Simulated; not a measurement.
`OCB1C=C1` + `FC[SiH3]` → `OCC(F)[SiH3]` + `B1C=C1`  (formal exchange of groups at a C–B bond)

Calculated with an electronic-structure code (gas phase, PBE0-D4/def2-TZVP geometries, no zero-point term in ΔE). CCSD(T)/CBS is the MP2 limit (def2-TZVPP, def2-QZVPP) plus CCSD(T) − MP2 in def2-TZVPP, frozen cores. This one scheme is used for every species. Functionals use def2-TZVPP. B3LYP here is the variant with VWN-RPA as its local correlation; programs differ in this. Each species was taken in one conformer, which may not be the lowest.

```json
{"level": "PBE-D4", "ΔE (kcal/mol)": "3.0", "difference from CCSD(T)/CBS": "1.5"}
{"level": "r2SCAN-D4", "ΔE (kcal/mol)": "1.9", "difference from CCSD(T)/CBS": "0.4"}
{"level": "PBE0-D4", "ΔE (kcal/mol)": "2.6", "difference from CCSD(T)/CBS": "1.1"}
{"level": "B3LYP-D4", "ΔE (kcal/mol)": "2.4", "difference from CCSD(T)/CBS": "0.9"}
{"level": "ωB97X-V", "ΔE (kcal/mol)": "1.2", "difference from CCSD(T)/CBS": "-0.3"}
{"level": "ωB97M-V", "ΔE (kcal/mol)": "1.4", "difference from CCSD(T)/CBS": "-0.1"}
{"level": "B2PLYP", "ΔE (kcal/mol)": "2.5", "difference from CCSD(T)/CBS": "1.0"}
{"level": "PBE", "ΔE (kcal/mol)": "3.6", "difference from CCSD(T)/CBS": "2.1"}
{"level": "r2SCAN", "ΔE (kcal/mol)": "2.0", "difference from CCSD(T)/CBS": "0.5"}
{"level": "PBE0", "ΔE (kcal/mol)": "3.2", "difference from CCSD(T)/CBS": "1.7"}
{"level": "B3LYP", "ΔE (kcal/mol)": "3.5", "difference from CCSD(T)/CBS": "2.0"}
{"level": "HF/def2-TZVPP", "ΔE (kcal/mol)": "1.8", "difference from CCSD(T)/CBS": "0.3"}
{"level": "MP2/def2-TZVPP", "ΔE (kcal/mol)": "1.6", "difference from CCSD(T)/CBS": "0.1"}
{"level": "SCS-MP2/def2-TZVPP", "ΔE (kcal/mol)": "1.6", "difference from CCSD(T)/CBS": "0.1"}
{"level": "CCSD/def2-TZVPP", "ΔE (kcal/mol)": "1.7", "difference from CCSD(T)/CBS": "0.2"}
{"level": "CCSD(T)/def2-TZVPP", "ΔE (kcal/mol)": "1.5", "difference from CCSD(T)/CBS": "0.0"}
{"level": "HF/def2-QZVPP", "ΔE (kcal/mol)": "1.9", "difference from CCSD(T)/CBS": "0.4"}
{"level": "MP2/def2-QZVPP", "ΔE (kcal/mol)": "1.6", "difference from CCSD(T)/CBS": "0.1"}
{"level": "SCS-MP2/def2-QZVPP", "ΔE (kcal/mol)": "1.7", "difference from CCSD(T)/CBS": "0.2"}
{"level": "HF/CBS(def2)", "ΔE (kcal/mol)": "2.0", "difference from CCSD(T)/CBS": "0.5"}
{"level": "MP2/CBS(def2)", "ΔE (kcal/mol)": "1.5", "difference from CCSD(T)/CBS": "0.0"}
{"level": "CCSD/CBS(def2)", "ΔE (kcal/mol)": "1.7", "difference from CCSD(T)/CBS": "0.2"}
{"level": "CCSD(T)/CBS", "ΔE (kcal/mol)": "1.5", "difference from CCSD(T)/CBS": "0"}
```

Largest T1 diagnostic among the species: 0.012.

The D4 term adds −1.1 kcal/mol with B3LYP and −0.5 kcal/mol with PBE0; it sums over pairs of atoms, weighted by their polarisabilities, and B3LYP, whose exchange is more repulsive, gets the larger term.

CCSD(T)/CBS has its own doubt, a few kJ/mol and more with outer-core shells, so smaller differences from it don't rank the levels.

Wall-clock times of runs on species here (6 to 12 atoms): PBE-D4/def2-TZVPP single point (4 runs), 0.9 to 8 s each on 2 to 4 threads; B3LYP-D4/def2-TZVPP single point (4 runs), 1.2 to 11 s each on 2 to 4 threads; B97M-V/def2-TZVPP single point (3 runs), 2.9 to 19 s each on 2 threads; PBE0-D4/def2-TZVP relaxation (4 runs), 4.5 s to 2 min each on 2 to 4 threads; PBE0-D4/def2-TZVP vibrational analysis (3 runs), 16 s to 6.6 min each on 2 threads; CCSD(T)/def2-QZVPP single point, 4.5 min on 2 threads. They ran on various Arm Neoverse and Intel Xeon processors. The hosts were shared, and the program was a development build.
